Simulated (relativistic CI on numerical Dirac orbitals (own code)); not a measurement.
Inner-shell lines of Rg78+

Computed by Dirac-Coulomb-Breit CI, KLI orbitals optimised for each configuration, QED by a radiative potential, valence Slater integrals scaled by 0.9 (own radial code, finite nucleus).

Configuration list (outside the closed core 1s2 2s2 3s2 3p6 3d10): 2p⁶4s²4p³, 2p⁵4s²4p³4d, 2p⁵4s²4p³5s, 2p⁵4s²4p³5d, 2p⁶4s4p⁴, 2p⁵4s4p⁴5s. Levels of other configurations are missing.

The table holds the strongest lines. The upper levels have an inner-shell vacancy. Auger decay, open to those above the ionisation limit, is not computed, and radiative decays to configurations outside the model are missing too. Absolute energies can be off by a few tenths of a per cent, and at this charge the scaling can make term splittings too narrow, so close lines can change order. LS names give the leading component, which can be well under half, for lower levels too. Brackets number the levels in order of energy.

| λ (Å) | Upper | Lower | A (s⁻¹) | gA (s⁻¹) |
| --- | --- | --- | --- | --- |
| 0.473172 | 2p⁵4s²4p³4d ²D5/2 [34] | 2p⁶4s²4p³ ²P°3/2 [1] | 2.66e+15 | 1.60e+16 |
| 0.473093 | 2p⁵4s²4p³4d ⁴P5/2 [89] | 2p⁶4s²4p³ ⁴S°3/2 [2] | 3.00e+15 | 1.80e+16 |
| 0.473087 | 2p⁵4s²4p³4d ²F7/2 [93] | 2p⁶4s²4p³ ²D°5/2 [3] | 1.59e+15 | 1.27e+16 |
| 0.473047 | 2p⁵4s²4p³4d ²F7/2 [95] | 2p⁶4s²4p³ ²D°5/2 [3] | 1.03e+15 | 8.27e+15 |
| 0.472945 | 2p⁵4s²4p³4d ²D3/2 [109] | 2p⁶4s²4p³ ²P°1/2 [4] | 1.66e+15 | 6.65e+15 |
| 0.472921 | 2p⁵4s²4p³4d ²D5/2 [100] | 2p⁶4s²4p³ ²D°5/2 [3] | 1.23e+15 | 7.39e+15 |
| 0.472918 | 2p⁵4s²4p³4d ²P3/2 [38] | 2p⁶4s²4p³ ²P°3/2 [1] | 2.71e+15 | 1.08e+16 |
| 0.472873 | 2p⁵4s²4p³4d ²P1/2 [39] | 2p⁶4s²4p³ ²P°3/2 [1] | 2.83e+15 | 5.66e+15 |
| 0.472865 | 2p⁵4s²4p³4d ²P3/2 [96] | 2p⁶4s²4p³ ⁴S°3/2 [2] | 1.55e+15 | 6.19e+15 |
| 0.47284 | 2p⁵4s²4p³4d ²D5/2 [146] | 2p⁶4s²4p³ ²P°3/2 [8] | 3.50e+15 | 2.10e+16 |
| 0.472819 | 2p⁵4s²4p³4d ²D3/2 [113] | 2p⁶4s²4p³ ²P°1/2 [4] | 1.78e+15 | 7.12e+15 |
| 0.472792 | 2p⁵4s²4p³4d ²F7/2 [107] | 2p⁶4s²4p³ ²D°5/2 [3] | 7.55e+14 | 6.04e+15 |
| 0.472728 | 2p⁵4s²4p³4d ²D3/2 [109] | 2p⁶4s²4p³ ²D°5/2 [3] | 1.39e+15 | 5.56e+15 |
| 0.472623 | 2p⁵4s²4p³4d ²D5/2 [112] | 2p⁶4s²4p³ ²D°5/2 [3] | 1.04e+15 | 6.26e+15 |
| 0.435414 | 2p⁵4s²4p³5d ²P3/2 [173] | 2p⁶4s²4p³ ²P°3/2 [1] | 1.39e+15 | 5.56e+15 |
| 0.435233 | 2p⁵4s²4p³5d ²F7/2 [275] | 2p⁶4s²4p³ ²D°5/2 [3] | 8.23e+14 | 6.59e+15 |
| 0.435196 | 2p⁵4s²4p³5d ²D5/2 [276] | 2p⁶4s²4p³ ²D°5/2 [3] | 1.24e+15 | 7.45e+15 |
| 0.435179 | 2p⁵4s²4p³5d ²P3/2 [277] | 2p⁶4s²4p³ ²D°5/2 [3] | 1.55e+15 | 6.20e+15 |
| 0.434898 | 2p⁵4s²4p³5d ²F7/2 [291] | 2p⁶4s²4p³ ²D°5/2 [3] | 7.54e+14 | 6.04e+15 |
| 0.342205 | 2p⁵4s²4p³4d ²D3/2 [362] | 2p⁶4s²4p³ ²P°3/2 [1] | 2.12e+15 | 8.49e+15 |
| 0.342176 | 2p⁵4s²4p³4d ⁴P1/2 [363] | 2p⁶4s²4p³ ²P°3/2 [1] | 2.87e+15 | 5.74e+15 |
| 0.342171 | 2p⁵4s²4p³4d ²D5/2 [364] | 2p⁶4s²4p³ ²P°3/2 [1] | 2.82e+15 | 1.69e+16 |
| 0.342125 | 2p⁵4s²4p³4d ⁴P1/2 [378] | 2p⁶4s²4p³ ⁴S°3/2 [2] | 2.72e+15 | 5.44e+15 |
| 0.342119 | 2p⁵4s²4p³4d ²D3/2 [383] | 2p⁶4s²4p³ ²P°1/2 [4] | 1.81e+15 | 7.25e+15 |
| 0.342096 | 2p⁵4s²4p³4d ²D3/2 [379] | 2p⁶4s²4p³ ⁴S°3/2 [2] | 2.56e+15 | 1.03e+16 |
| 0.342091 | 2p⁵4s²4p³4d ²F7/2 [382] | 2p⁶4s²4p³ ²D°5/2 [3] | 2.69e+15 | 2.15e+16 |
| 0.342045 | 2p⁵4s²4p³4d ⁴G5/2 [381] | 2p⁶4s²4p³ ⁴S°3/2 [2] | 1.05e+15 | 6.29e+15 |
| 0.341961 | 2p⁵4s²4p³4d ²D5/2 [384] | 2p⁶4s²4p³ ²D°5/2 [3] | 1.52e+15 | 9.15e+15 |
| 0.341944 | 2p⁵4s²4p³4d ²P3/2 [385] | 2p⁶4s²4p³ ²D°5/2 [3] | 1.66e+15 | 6.64e+15 |
| 0.341883 | 2p⁵4s²4p³4d ²D5/2 [384] | 2p⁶4s²4p³ ⁴S°3/2 [2] | 1.29e+15 | 7.71e+15 |
| 0.321157 | 2p⁵4s²4p³5d ²D5/2 [439] | 2p⁶4s²4p³ ²P°3/2 [1] | 1.33e+15 | 7.95e+15 |
| 0.32112 | 2p⁵4s²4p³5d ²F7/2 [479] | 2p⁶4s²4p³ ²D°5/2 [3] | 7.16e+14 | 5.73e+15 |
| 0.321114 | 2p⁵4s²4p³5d ²D5/2 [480] | 2p⁶4s²4p³ ²D°5/2 [3] | 9.41e+14 | 5.64e+15 |
| 0.321085 | 2p⁵4s²4p³5d ²F5/2 [477] | 2p⁶4s²4p³ ⁴S°3/2 [2] | 1.06e+15 | 6.39e+15 |
| 0.320897 | 2p⁵4s²4p³5d ²F7/2 [488] | 2p⁶4s²4p³ ²D°5/2 [3] | 6.55e+14 | 5.24e+15 |

The calculation behind this took 4.1 s on one thread (processor not recorded).
